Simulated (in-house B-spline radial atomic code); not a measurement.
Radial electron density of neutral protactinium, [Rn] 5f2 6d1 7s2. Level of theory: scalar-relativistic (X2C) RPBE, spin-polarised, spherical fractional occupations, Fermi nucleus of rms radius 5.69952 fm; calculated with an all-electron radial atomic-structure program (B-spline basis).

One-electron X2C: radii and densities carry no picture-change correction, so inner-shell <1/r> comes out high (for 1s by about 2 % at Z = 33, 5 % at 54, 10 % at 75, 30 % at 118) and <r> low.

Columns: r (bohr), 4πr²n(r) (electrons per bohr), bar.

```
 0.00022    5.959 #
0.000279    8.044 ##
0.000353    10.74 ###
0.000447    14.24 ####
0.000567     18.8 #####
0.000718     24.6 ######
 0.00091    31.96 ########
 0.00115    41.01 ##########
 0.00146    52.26 #############
 0.00185    65.49 ################
 0.00235    80.74 ####################
 0.00297    96.84 ########################
 0.00377    113.2 ############################
 0.00477    127.2 ###############################
 0.00605      137 ##################################
 0.00767    139.8 ###################################
 0.00972      135 #################################
  0.0123    124.8 ###############################
  0.0156    115.7 #############################
  0.0198    116.8 #############################
  0.0251    133.7 #################################
  0.0317      160 ########################################
  0.0402    177.8 ############################################
   0.051    169.8 ##########################################
  0.0646    146.5 ####################################
  0.0819    141.5 ###################################
   0.104    163.3 ########################################
   0.131    167.2 #########################################
   0.167    128.4 ################################
   0.211    102.9 #########################
   0.267    117.6 #############################
   0.339    114.2 ############################
   0.429    72.87 ##################
   0.544    43.73 ###########
    0.69    37.14 #########
   0.874    27.92 #######
    1.11    16.55 ####
     1.4    10.91 ###
    1.78    7.403 ##
    2.25    4.087 #
    2.86    1.972 
    3.62    1.125 
    4.58   0.6519 
    5.81   0.2733 
    7.36  0.07799 
    9.33  0.01346 
    11.8  0.00119 
      15 4.523e-05
```

On this grid the curve has 4 maxima, near 0.00767, 0.0402, 0.131, 0.267 bohr.

The 6d up radial function P(r) = rR(r), positive near the nucleus:

```tsv
r (bohr)	P
0.00605	0.0007795
0.00972	0.002573
0.0156	0.008084
0.0251	0.02335
0.0402	0.05706
0.0646	0.1061
0.104	0.1107
0.167	-0.02326
0.267	-0.1691
0.429	0.009507
0.69	0.2681
1.11	-0.00504
1.78	-0.4873
2.86	-0.5776
4.58	-0.3549
7.36	-0.1166
11.8	-0.01663
```

Run time: the run behind this took 0.23 s of wall time on one thread (processor not recorded).
